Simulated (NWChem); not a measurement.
BNH₅F; SMILES of its parts BF.N

```xyz
8

B     -0.6615     0.2902     0.0000
H     -1.3032     0.2089     1.0284
H     -1.3024     0.2086    -1.0289
F      0.3334     1.2665     0.0002
N      0.2349    -1.1518     0.0007
H      0.8357    -1.1945    -0.8242
H     -0.3705    -1.9734     0.0027
H      0.8378    -1.1921     0.8242
```
Atoms are numbered in this order, from 1.

Structure relaxed at the B3LYP/6-31G* (spherical d) level.

 Unshifted, non-relativistic core excitations; the lowest 4 roots alone, so stronger bands may lie above.

Q: List the first B K-edge excitations from PBE/def2-TZVP, restricted-window TDA (NWChem).

A: 
```
state  energy (eV)  dipole oscillator strength           leading excitation (squared amplitude)
-----  -----------  --------------------------  -----------------------------------------------
S1           175.8                      0.0018    1s of atom 1 or its equivalents → LUMO (1.00)
S2           177.5                      0.0000  1s of atom 1 or its equivalents → LUMO+1 (1.00)
S3           177.7                      0.0006  1s of atom 1 or its equivalents → LUMO+2 (1.00)
S4           178.6                      0.0096  1s of atom 1 or its equivalents → LUMO+3 (0.99)
```
